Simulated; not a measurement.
A set of 12 reactions (group exchange), with CCSD(T)/CBS values in kJ/mol:

```csv
reaction,ΔE
`BN[SiH2]O` + `COc1ccc(C(=O)Cl)cc1` → `BN[SiH2]Cl` + `COc1ccc(C(=O)O)cc1`,-38.9
`[SH][GeH2][CH](Cl)Cl` + `CCC` → `[CH3][GeH2][SH]` + `CCC(Cl)Cl`,-28.8
`C=CCO[SiH3]` + `BB1CC1` → `[SiH3]BB1CC1` + `C=CCO`,82.5
`CC(O)(F)C=O` + `CCN` → `NCCC=O` + `CC(O)F`,6.8
`F[Si](F)(F)B(Cl)Cl` + `FBF` → `FB(F)[Si](F)(F)F` + `ClBCl`,11.5
`N=C[SiH2]CBr` + `N[SiH3]` → `N=C[SiH2][SiH2]N` + `CBr`,-10.1
`CN(C)B[SiH3]` + `C=CS[SiH3]` → `[SiH3]BS[SiH3]` + `C=CN(C)C`,43.0
`[SiH3]S[SiH2]Cl` + `FC#[C][GeH3]` → `FC#[C][GeH2][SiH3]` + `S[SiH2]Cl`,45.5
`[SiH3][Al]1[O][SiH2]1` + `Br/C=C\Br` → `[Br][Al]1[O][SiH2]1` + `[SiH3]/C=C/Br`,-211.0
`[CH3][GeH2][Se]C` + `CCOCC` → `[CH3][GeH2][SeH]` + `CCCOCC`,-6.4
`CB(O)[SiH]1CO1` + SiH₄ → `[SiH3][SiH]1CO1` + `CBO`,-19.3
`N=C([SiH3])O[SiH3]` + `CBF` → `FBC[SiH3]` + `N=C(O)[SiH3]`,75.3
```

Computed with an electronic-structure code on PBE0-D4/def2-TZVP structures; ΔE is electronic, products minus reactants. CBS: MP2 limit from def2 TZ/QZ plus the TZ coupled-cluster correction, frozen cores. This one scheme is used for every species. Double bonds are as drawn, so ΔE can hold a change between cis and trans. DFT in def2-TZVPP. B3LYP here is the variant with VWN-RPA as its local correlation; programs differ in this. For Br, Ge, Se outer-core shells are correlated without core-valence functions, which leaves a few kJ/mol of doubt a bond. Scalar relativity is left out up to krypton. Each species was taken in one conformer, which may not be the lowest.

Task: Give the mean, mean absolute and largest difference (level minus CCSD(T)/CBS, kJ/mol) for: PBE0-D4, ωB97X-V, ωB97M-V, PBE0, B3LYP, HF/def2-TZVPP, MP2/def2-TZVPP, SCS-MP2/def2-TZVPP, CCSD/def2-TZVPP, CCSD(T)/def2-TZVPP, HF/def2-QZVPP, SCS-MP2/def2-QZVPP, HF/CBS(def2), CCSD/CBS(def2). (An estimate is asked.)

Result: Computed: 
```json
{"level": "PBE0-D4", "mean": "-3.8", "mean absolute": "6.2", "largest": "-16.6"}
{"level": "ωB97X-V", "mean": "-1.6", "mean absolute": "3.1", "largest": "-9.5"}
{"level": "ωB97M-V", "mean": "-0.6", "mean absolute": "2.5", "largest": "-6.4"}
{"level": "PBE0", "mean": "-5.0", "mean absolute": "7.3", "largest": "-16.1"}
{"level": "B3LYP", "mean": "-1.6", "mean absolute": "2.8", "largest": "-8.5"}
{"level": "HF/def2-TZVPP", "mean": "-3.2", "mean absolute": "11.6", "largest": "30.5"}
{"level": "MP2/def2-TZVPP", "mean": "1.7", "mean absolute": "3.4", "largest": "6.8"}
{"level": "SCS-MP2/def2-TZVPP", "mean": "2.3", "mean absolute": "3.6", "largest": "12.4"}
{"level": "CCSD/def2-TZVPP", "mean": "-1.0", "mean absolute": "2.1", "largest": "-5.7"}
{"level": "CCSD(T)/def2-TZVPP", "mean": "-0.1", "mean absolute": "1.3", "largest": "3.7"}
{"level": "HF/def2-QZVPP", "mean": "-2.8", "mean absolute": "11.9", "largest": "32.4"}
{"level": "SCS-MP2/def2-QZVPP", "mean": "2.4", "mean absolute": "4.1", "largest": "13.4"}
{"level": "HF/CBS(def2)", "mean": "-2.8", "mean absolute": "12.0", "largest": "32.7"}
{"level": "CCSD/CBS(def2)", "mean": "-0.9", "mean absolute": "2.1", "largest": "-5.3"}
```

The largest T1 diagnostic in the set is 0.016, for `[SiH3][Al]1[O][SiH2]1` (customary mark 0.02).

CCSD(T)/CBS is a level of theory with its own doubt, and the functionals carry their triple-zeta basis error, so these figures describe this set and don't rank the functionals.

Wall times of runs on species here (4 to 19 atoms): PBE0-D4/def2-TZVPP single point (48 runs), 0.45 to 10 s each on 2 to 4 threads, plus one NVIDIA H100 GPU for 3 of the runs; wB97X-V/def2-TZVPP single point (48 runs), 1.8 to 19 s each on 2 to 4 threads, plus one NVIDIA H100 GPU for 3 of the runs; wB97M-V/def2-TZVPP single point (48 runs), 2.2 to 26 s each on 2 to 4 threads, plus one NVIDIA H100 GPU for 3 of the runs; MP2/def2-QZVPP single point (41 runs), 5.5 to 53 s each on 2 to 4 threads, plus one NVIDIA H100 GPU for 4 of the runs; PBE0-D4/def2-TZVP relaxation (48 runs), 2 s to 1.8 min each on 2 to 4 threads, plus one NVIDIA H100 GPU for 3 of the runs; PBE0-D4/def2-TZVP vibrational analysis (36 runs), 9 s to 9.3 min each on 2 to 4 threads. They ran on various AMD EPYC, Arm Neoverse and Intel Xeon processors (where recorded). Some hosts and some GPUs were shared with other jobs. The program was a development build.
